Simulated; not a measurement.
Al(SMe2)H3 (C₂H₉AlS). The state is a singlet with charge 0. Geometry r2SCAN-D4/def2-SVP; atoms count from 1.

```xyz
13

Al    1.776    0.637    0.776
S     0.183   -0.117   -0.953
C    -1.194    1.022   -0.643
C    -0.448   -1.628   -0.174
H    -1.393    1.087    0.437
H    -2.084    0.683   -1.191
H    -0.882    2.005   -1.019
H    -0.682   -1.438    0.884
H    -1.334   -1.983   -0.719
H     0.352   -2.378   -0.244
H     2.118    2.088    0.190
H     2.854   -0.541    0.656
H     0.734    0.562    2.001
```

Estimate the Mulliken populations from the PBE0/def2-TZVP orbitals of the program.


```tsv
atom	charge (e)
Al1	0.14
S2	0.04
C3	-0.37
C4	-0.37
H5	0.17
H6	0.15
H7	0.17
H8	0.17
H9	0.15
H10	0.17
H11	-0.14
H12	-0.14
H13	-0.16
```
Mulliken values depend strongly on the basis.

And the Mayer bond orders between heavy atoms (over 0.3)?

Al1–S2 0.53 (2.47 Å); S2–C3 1.01 (1.81 Å); S2–C4 1.01 (1.81 Å).
